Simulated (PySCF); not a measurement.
Ligand exchange on a metal centre used in film growth or etching (Hf CH3-Br). All species are isolated molecules in the gas phase. One relaxed conformer stands for each flexible species; it need not be the lowest.

The HOMO from two functionals at the same geometries (r2SCAN-D4/def2-SVP), both in PySCF: PBE-D3(BJ)/def2-TZVP and B3LYP-D3(BJ)/def2-TZVP. B3LYP has the VWN-RPA correlation part, as in Gaussian. 

```tsv
species	PBE-D3(BJ)/def2-TZVP (eV)
0 of 4 CH3 replaced by Br ([Hf(CH3)4])	-6.07
1 of 4 CH3 replaced by Br	-6.47
2 of 4 CH3 replaced by Br ([Hf(CH3)2(Br)2])	-6.82
3 of 4 CH3 replaced by Br ([Hf(CH3)(Br)3])	-7.25
4 of 4 CH3 replaced by Br ([Hf(Br)4])	-7.65
```

Q: What does B3LYP-D3(BJ)/def2-TZVP give for each?

A: 
- 0 of 4 CH3 replaced by Br ([Hf(CH3)4]): -7.16
- 1 of 4 CH3 replaced by Br: -7.56
- 2 of 4 CH3 replaced by Br ([Hf(CH3)2(Br)2]): -7.93
- 3 of 4 CH3 replaced by Br ([Hf(CH3)(Br)3]): -8.36
- 4 of 4 CH3 replaced by Br ([Hf(Br)4]): -8.63
Over these rows, drawn at random from the members with no instability flagged (it was tested for open shells, ions and some series alone), PBE minus B3LYP-D3(BJ): mean +1.08 eV, from +0.97 eV to +1.11 eV.
